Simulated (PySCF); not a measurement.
Intended: CH₇BS (SMILES BC.S), singlet, geometry from GFN2-xTB, PBE0/6-31G* (PySCF).

PySCF was given this input:
```python
from pyscf import gto, scf, dft

mol = gto.M(
    atom='''
B    -0.609581   -0.589663   -0.667836
H    -0.423362   -1.753744   -0.557983
H    -1.747945   -0.264174   -0.664155
C     0.337353    0.177482   -1.718720
H     0.230220    1.263498   -1.686187
H     0.074307   -0.128476   -2.729543
H     1.397794   -0.049508   -1.592601
S     0.008106    0.092068    1.190570
H     1.318470   -0.044893    0.967477
H     0.044611    1.387636    0.865371
''',
    basis='6-31g*',
    charge=0,
    spin=0,
    verbose=4,
)

mf = dft.RKS(mol)
mf = mf.define_xc_('0.25*HF + 0.75*PBE, PBE', xctype='GGA')
mf.kernel()
```

The log (banner, timings and long lists left out):

```
PySCF version 2.14.0

[INPUT] verbose = 4
[INPUT] num. atoms = 10
[INPUT] num. electrons = 34
[INPUT] charge = 0
[INPUT] spin (= nelec alpha-beta = 2S) = 0
[INPUT] symmetry False subgroup None
[INPUT] Mole.unit = angstrom
[INPUT] Symbol           X                Y                Z      unit          X                Y                Z       unit  Magmom
[INPUT]  1 B     -0.609581000000  -0.589663000000  -0.667836000000 AA   -1.151941140738  -1.114301575789  -1.262027136125 Bohr   0.0
[INPUT]  2 H     -0.423362000000  -1.753744000000  -0.557983000000 AA   -0.800038231548  -3.314095852599  -1.054435052163 Bohr   0.0
[INPUT]  3 H     -1.747945000000  -0.264174000000  -0.664155000000 AA   -3.303137330803  -0.499216509231  -1.255071054261 Bohr   0.0
[INPUT]  4 C      0.337353000000   0.177482000000  -1.718720000000 AA    0.637504777300   0.335392372040  -3.247910084812 Bohr   0.0
[INPUT]  5 H      0.230220000000   1.263498000000  -1.686187000000 AA    0.435052748397   2.387665178936  -3.186431624802 Bohr   0.0
[INPUT]  6 H      0.074307000000  -0.128476000000  -2.729543000000 AA    0.140419879138  -0.242784453580  -5.158088715224 Bohr   0.0
[INPUT]  7 H      1.397794000000  -0.049508000000  -1.592601000000 AA    2.641447838560  -0.093556560975  -3.009579715708 Bohr   0.0
[INPUT]  8 S      0.008106000000   0.092068000000   1.190570000000 AA    0.015318119966   0.173983304836   2.249851232123 Bohr   0.0
[INPUT]  9 H      1.318470000000  -0.044893000000   0.967477000000 AA    2.491547203455  -0.084835474910   1.828266561816 Bohr   0.0
[INPUT] 10 H      0.044611000000   1.387636000000   0.865371000000 AA    0.084302572143   2.622252000587   1.635314186141 Bohr   0.0

nuclear repulsion = 102.344770731746
number of shells = 34
number of NR pGTOs = 133
number of NR cGTOs = 60
basis = 6-31g*
ecp = {}

******** <class 'pyscf.dft.rks.RKS'> ********
method = RKS
initial guess = minao
damping factor = 0
level_shift factor = 0
DIIS = <class 'pyscf.scf.diis.CDIIS'>
diis_start_cycle = 1
diis_space = 8
diis_damp = 0
SCF conv_tol = 1e-09
SCF conv_tol_grad = None
SCF max_cycles = 50
direct_scf = True
direct_scf_tol = 1e-13
XC library pyscf.dft.libxc version 7.1.2
    S. Lehtola, C. Steigemann, M. J. T. Oliveira, and M. A. L. Marques,  SoftwareX 7, 1–5 (2018)
XC functionals = LDA,VWN
    P. A. M. Dirac,  Math. Proc. Cambridge Philos. Soc. 26, 376 (1930)
    F. Bloch,  Z. Phys. 57, 545 (1929)
    S. H. Vosko, L. Wilk, and M. Nusair,  Can. J. Phys. 58, 1200 (1980)
radial grids:
    Treutler-Ahlrichs [JCP 102, 346 (1995); DOI:10.1063/1.469408] (M4) radial grids

becke partition: Becke, JCP 88, 2547 (1988); DOI:10.1063/1.454033
pruning grids: <function nwchem_prune>
grids dens level: 3
symmetrized grids: False
atomic radii adjust function: <function treutler_atomic_radii_adjust>
small_rho_cutoff = 0
Set gradient conv threshold to 3.16228e-05
Initial guess from minao.
tot grids = 115704
init E= -455.901543046187
  HOMO = -0.204553394843186  LUMO = 0.050790073295226  gap/eV = 6.94825
cycle= 1 E= -455.888051436297  delta_E= 0.0135  |g|= 0.481  |ddm|= 2.61
  HOMO = -0.0668591239976544  LUMO = -0.0134121077089659  gap/eV = 1.45437
cycle= 2 E= -455.674656303954  delta_E= 0.213  |g|= 0.896  |ddm|=  2.4
  HOMO = -0.170304713818793  LUMO = 0.0262016396469886  gap/eV = 5.34721
cycle= 3 E= -455.967202217288  delta_E= -0.293  |g|= 0.0469  |ddm|= 1.85
  HOMO = -0.170230759899315  LUMO = 0.0212857577601291  gap/eV = 5.21143
cycle= 4 E= -455.96738978451  delta_E= -0.000188  |g|= 0.0427  |ddm|= 0.12
  HOMO = -0.167650763289314  LUMO = 0.0211758881675945  gap/eV = 5.13823
cycle= 5 E= -455.967900027806  delta_E= -0.00051  |g|= 0.00724  |ddm|= 0.0522
  HOMO = -0.168324452972653  LUMO = 0.0216254427459774  gap/eV = 5.16880
cycle= 6 E= -455.967917747912  delta_E= -1.77e-05  |g|= 0.00107  |ddm|= 0.0133
  HOMO = -0.168390777673877  LUMO = 0.0216496798837627  gap/eV = 5.17126
cycle= 7 E= -455.967918084883  delta_E= -3.37e-07  |g|= 0.000312  |ddm|= 0.00208
  HOMO = -0.168378420861815  LUMO = 0.0216581326228478  gap/eV = 5.17116
cycle= 8 E= -455.967918118582  delta_E= -3.37e-08  |g|= 6.12e-05  |ddm|= 0.000584
  HOMO = -0.16837884486975  LUMO = 0.0216511236486934  gap/eV = 5.17098
cycle= 9 E= -455.967918119738  delta_E= -1.16e-09  |g|= 1.7e-05  |ddm|= 0.000109
  HOMO = -0.168377776503463  LUMO = 0.0216529675920176  gap/eV = 5.17100
cycle= 10 E= -455.967918119826  delta_E= -8.84e-11  |g|= 3.07e-06  |ddm|= 2.86e-05
  HOMO = -0.168378286234543  LUMO = 0.021652492068696  gap/eV = 5.17100
Extra cycle  E= -455.967918119826  delta_E= 1.14e-13  |g|= 3.33e-06  |ddm|= 9.21e-06
converged SCF energy = -455.967918119826
```

Question: What went wrong, and how is it mended?

Answer: The hybrid was given through define_xc_ with an HF term. The run ends without an error, but the exact-exchange term is dropped: -455.96792 Eh against -465.07576 Eh for the correct input. Mend: mf.xc = 'pbe0'.
```diff
 mf = dft.RKS(mol)
-mf = mf.define_xc_('0.25*HF + 0.75*PBE, PBE', xctype='GGA')
+mf.xc = 'pbe0'
 mf.kernel()
```
